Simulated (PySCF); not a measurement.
C6H13BF2.
Cartesian coordinates in Å at the PBE0-D3(BJ)/def2-SVP level; atoms count from 1:
```
atom  x, y, z in Å
C1     1.4761    0.9615   -0.0989
C2     0.7087   -0.1112    0.6780
B3     1.4607   -1.4845    0.5988
F4     1.9109   -1.9761   -0.5475
F5     1.6967   -2.2273    1.6684
C6    -0.7863   -0.2863    0.2581
C7    -1.5740    0.9742    0.6218
C8    -0.9195   -0.5515   -1.2438
C9    -1.3796   -1.4713    1.0279
H10    2.4801    1.1120    0.3278
H11    1.6131    0.6840   -1.1544
H12    0.9658    1.9359   -0.0689
H13    0.6912    0.1719    1.7455
H14   -2.6388    0.8506    0.3682
H15   -1.2084    1.8584    0.0786
H16   -1.5069    1.1859    1.7008
H17   -1.9752   -0.7206   -1.5077
H18   -0.3495   -1.4406   -1.5533
H19   -0.5634    0.3007   -1.8417
H20   -0.9013   -2.4250    0.7473
H21   -2.4551   -1.5763    0.8167
H22   -1.2590   -1.3453    2.1154
```

Computed with PBE0-D3(BJ)/def2-SVP geometry optimisation, gas phase in PySCF.

Masses are those of the commonest isotopes; rigid-rotor values at the optimised geometry. The values belong to one conformer with, in the numbering `[CH3:1][C@H:2]([B:3]([F:4])[F:5])[C:6]([CH3:7])([CH3:8])[CH3:9]`, C1–C2–B3–F4 -48°.

Task: What are A, B and C (MHz)?

Result: Ia = 239.92, Ib = 427.27, Ic = 475.98 u·Å²; 505379 MHz·u·Å²/I gives A = 2106, B = 1183, C = 1062 MHz.

Task: What kind of rotor is it?

Result: An asymmetric top. Ray's parameter κ = (2B − A − C)/(A − C) = -0.768; −1 is the prolate and +1 the oblate limit.

Task: What does the inertial defect say?

Result: Not planar: Δ = Ic − Ia − Ib = -191.21 u·Å². For a rigid frame Δ = −2 Σ m c², so Σ m c² = 95.61 u·Å² lies off the ab plane: 22.08 from hydrogen and 73.52 from heavier atoms. The atom farthest from that plane is 2.08 Å away.

Task: Where do the levels up to J = 3 lie, in MHz?

Result: Above 0(0,0):
J = 1: 1(0,1) 2245, 1(1,1) 3168, 1(1,0) 3289
J = 2: 2(0,2) 6723, 2(1,2) 7536, 2(1,1) 7900, 2(2,1) 10670, 2(2,0) 10682
J = 3: 3(0,3) 13413, 3(1,3) 14082, 3(1,2) 14808, 3(2,2) 17404, 3(2,1) 17459, 3(3,1) 22332, 3(3,0) 22332
Those of J = 1 are B + C, A + C and A + B.

Task: Predict some low-J microwave lines.

Result: The dipole components are |μa| = 1.57 D, |μb| = 0.39 D, |μc| = 0.43 D. The squared components, which scale the intensities, stand as 1.00 : 0.06 : 0.08 (a : b : c). Some lines, for components of 0.1 D or more:

```
type  branch         J(Ka,Kc)    MHz  lower level (cm⁻¹)
   a       Q  2(1,1) ← 2(1,2)    363               0.251
   c       Q  2(1,2) ← 2(0,2)    814               0.224
   b       Q  2(1,1) ← 2(0,2)   1177               0.224
   b       Q  3(1,2) ← 3(0,3)   1395               0.447
   a       R  1(0,1) ← 0(0,0)   2245               0.000
   c       Q  3(2,2) ← 3(1,2)   2597               0.494
   b       Q  3(2,1) ← 3(1,2)   2652               0.494
   c       Q  2(2,1) ← 2(1,1)   2771               0.263
   b       Q  2(2,1) ← 2(1,2)   3134               0.251
   c       R  1(1,0) ← 0(0,0)   3289               0.000
   a       R  2(1,2) ← 1(1,1)   4368               0.106
   c       Q  3(3,1) ← 3(2,1)   4872               0.582
   b       Q  3(3,0) ← 3(2,1)   4873               0.582
   b       Q  3(3,1) ← 3(2,2)   4927               0.581
   c       R  2(1,1) ← 1(0,1)   5655               0.075
   a       R  3(2,2) ← 2(2,1)   6734               0.356
   a       R  3(2,1) ← 2(2,0)   6778               0.356
   a       R  3(1,2) ← 2(1,1)   6908               0.263
   b       R  2(2,1) ← 1(1,0)   7381               0.110
   c       R  2(2,1) ← 1(1,1)   7502               0.106
   b       R  2(2,0) ← 1(1,1)   7513               0.106
   c       R  3(2,2) ← 2(1,2)   9868               0.251
   b       R  3(2,1) ← 2(1,2)   9923               0.251
   b       R  3(3,1) ← 2(2,0)  11650               0.356
   b       R  3(3,0) ← 2(2,1)  11662               0.356
```

Task: Estimate the classical rotational partition function at 25 K, 200 K and 500 K.

Result: Point group C1, symmetry number σ = 1; q = (√π/σ)·√((kT/h)³/(ABC)), k/h = 20836.6 MHz/K: 13000 at 25 K, 293000 at 200 K, 1160000 at 500 K.

Stationary, but not proved a minimum. No vibrational averaging or centrifugal distortion is included, and the geometry carries the error of its method. A rigid rotor knows nothing of internal rotation, which can split or shift real lines. Quadrupole hyperfine structure (11B) is left out.

Rough CPU time on one thread of a shared machine: about 4 min. These figures are those of the optimisation.

The PBE0-D3(BJ)/def2-SVP geometry optimisation behind this (22 atoms in its input) took 3.7 min of wall time on one thread (processor not recorded).
